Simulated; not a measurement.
Basis-set extrapolation for C$_{2}$H$_{4}$FNSi (`FC1=C([SiH3])N1`) (PBE0-D4/def2-TZVP geometry, frozen core). Multiplicity 1, RHF reference.

```tsv
	def2-TZVPP	def2-QZVPP
HF	-520.845134	-520.864405
MP2 correlation	-0.887046	-0.954117
CCSD(T) correlation	-0.953741	not run
```

Energies in hartree. Use E(X) = E(∞) + A·exp(−7.88·√X) for Hartree–Fock and E(X) = E(∞) + B·X^(−2.97) for correlation, with X = 3 and 4, and add CCSD(T) minus MP2 of the smaller set to the MP2 limit.

What is the CCSD(T) energy at the basis-set limit?

HF limit: -520.864405 + (-0.019271) × 0.13774 = -520.86706. MP2 limit: -0.954117 + (-0.067071) × 0.74074 = -1.00380. Higher-order term: -0.953741 − (-0.887046) = -0.06669. Total: -521.93755 hartree, 364.1 kJ/mol below CCSD(T)/def2-TZVPP.

Wall times of runs on this molecule (9 atoms): PBE0-D4/def2-TZVPP single point, 3.7 s; PBE0-D4/def2-TZVP vibrational analysis, 3 min. They ran on 2 threads of Arm Neoverse V1. The hosts were shared, and the program was a development build.
